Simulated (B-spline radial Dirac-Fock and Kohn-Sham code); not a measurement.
Photoemission from Hs⁶⁺ at 2530 eV, detector at θ = 90°, φ = 0°

System: hassium as Hs⁶⁺ in the configuration [Rn] 5f14 6d2 (predicted ground configuration). Method: Dirac-Hartree-Slater photoionisation with a Latter tail; cross sections with all multipoles, angular parameters from the dipole term and its interference with E2. Computed with an atomic code on a B-spline grid. Thresholds are orbital energies of the model. For linearly polarised light dσ/dΩ = σ/(4π) [1 + β P₂(cos θ) + (δ + γ cos²θ) sin θ cos φ], with θ from the polarisation vector and φ the angle between the beam and the projection of the electron momentum on the plane normal to the polarisation. The dipole factor is 1 + βP₂ and the non-dipole term is the rest of the bracket. Open shells are filled statistically over j.

```csv
subshell,threshold (eV),σ (kb),β,γ,δ,dipole factor,non-dipole term,dσ/dΩ (kb/sr)
4p1/2,2459.6,8.57,-0.57,-0.89,0.482,1.284,+0.482,1.20
4p3/2,1855.7,67.2,0.63,0.40,0.092,0.686,+0.092,4.16
4d3/2,1509.9,98.8,0.57,0.16,0.051,0.716,+0.051,6.03
4d5/2,1408.1,148,1.02,0.13,0.026,0.491,+0.026,6.07
4f5/2,951.8,167,0.95,0.02,0.061,0.523,+0.061,7.77
4f7/2,922.1,209,0.98,0.04,0.064,0.511,+0.064,9.55
5s,727.8,5.62,1.03,0.94,0.005,0.485,+0.005,0.219
5p1/2,631.4,4.59,1.15,1.06,-0.036,0.423,-0.036,0.141
5p3/2,462.9,21.5,1.16,0.35,-0.005,0.418,-0.005,0.707
5d3/2,320.8,24.6,1.03,0.04,-0.001,0.484,-0.001,0.948
5d5/2,296.3,35.4,1.36,-0.01,0.002,0.321,+0.002,0.908
5f5/2,130.6,23.3,1.13,0.14,0.062,0.434,+0.062,0.919
5f7/2,125.8,28.8,1.13,0.16,0.064,0.434,+0.064,1.14
6s,186.5,1.45,1.11,0.87,0.002,0.444,+0.002,0.0516
6p1/2,152.9,1.11,1.30,0.93,-0.044,0.352,-0.044,0.0271
6p3/2,118.7,4.32,1.24,0.30,-0.012,0.382,-0.012,0.127
6d3/2,78.04,0.704,1.10,0.02,-0.002,0.452,-0.002,0.0252
6d5/2,74.58,0.995,1.40,-0.02,0.001,0.300,+0.001,0.0238
```
